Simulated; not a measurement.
Reactions of AlBH₅Sb (`[BH2][AlH][SbH2]`).

Calculated with an electronic-structure code (gas phase, PBE0-D4/def2-TZVP geometries, no zero-point term in ΔE). CCSD(T)/CBS is the MP2 limit (def2-TZVPP, def2-QZVPP) plus CCSD(T) − MP2 in def2-TZVPP, frozen cores. This one scheme is used for every species, atoms too. DFT in def2-TZVPP. Open shells (•) are unrestricted, without spin–orbit coupling. Spin–orbit coupling would lower the free atoms: a little for Al, B. def2 core potentials past Kr. For Sb outer-core shells are correlated without core-valence functions, so the limit isn't a true one: a few kJ/mol of doubt a bond, and 10 to 20 or more in all where bonds break to atoms. One conformer a species, not always the lowest.

```json
{"reaction": "`[BH2][AlH][SbH2]` + H₂S → `[SH][SbH2]` + `[BH2][AlH2]`", "ωB97X-V (kcal/mol)": "6.0"}
{"reaction": "`[BH2][AlH][SbH2]` + H–F → `[F][AlH][SbH2]` + BH₃", "ωB97X-V (kcal/mol)": "-50.2"}
{"reaction": "`[BH2][AlH][SbH2]` + H₂ → `[BH2][AlH2]` + `[SbH3]`", "ωB97X-V (kcal/mol)": "10.4"}
{"reaction": "`[BH2][AlH][SbH2]` + CH₃OH → `[BH2][AlH][O]C` + `[SbH3]`", "ωB97X-V (kcal/mol)": "-16.9"}
{"reaction": "`[BH2][AlH][SbH2]` + `NC=O` → `O=C[NH][SbH2]` + `[BH2][AlH2]`", "ωB97X-V (kcal/mol)": "16.7"}
{"reaction": "`[BH2][AlH][SbH2]` + `O[SiH3]` → `[BH2][AlH][O][SiH3]` + `[SbH3]`", "ωB97X-V (kcal/mol)": "-23.4"}
{"reaction": "`[BH2][AlH][SbH2]` + HCl → `[Cl][SbH2]` + `[BH2][AlH2]`", "ωB97X-V (kcal/mol)": "1.3"}
{"reaction": "`[BH2][AlH][SbH2]` → Al• + B• + 5 H• + Sb•", "ωB97X-V (kcal/mol)": "484.3"}
{"reaction": "`[BH2][AlH][SbH2]` + `O[SiH3]` → `[SiH3][O][SbH2]` + `[BH2][AlH2]`", "ωB97X-V (kcal/mol)": "13.9"}
{"reaction": "`[BH2][AlH][SbH2]` + `C[SiH2]OB(O)O` → `[BH2][AlH][O][SiH2]C` + `O[B](O)[SbH2]`", "ωB97X-V (kcal/mol)": "11.6"}
```

Task: Give the CCSD(T)/CBS values in the same order. (Best estimate.)

Result: Computed: 7.3, -49.3, 13.7, -14.6, 17.9, -21.5, 3.8, 477.5, 16.1, 11.9 kcal/mol.

Largest T1 diagnostic: 0.018, for Al•.

Wall times of runs on species here (2 to 13 atoms): PBE0-D4/def2-TZVPP single point (21 runs), 0.05 to 3.9 s each on 2 to 4 threads, plus one NVIDIA H100 GPU for one of the runs; PBE0-D4/def2-TZVP vibrational analysis (19 runs), 0.15 s to 2.2 min each on 2 to 4 threads. They ran on various AMD EPYC, Arm Neoverse and Intel Xeon processors (where recorded). Some hosts and some GPUs were shared, so the times are rough. The program was a development build.
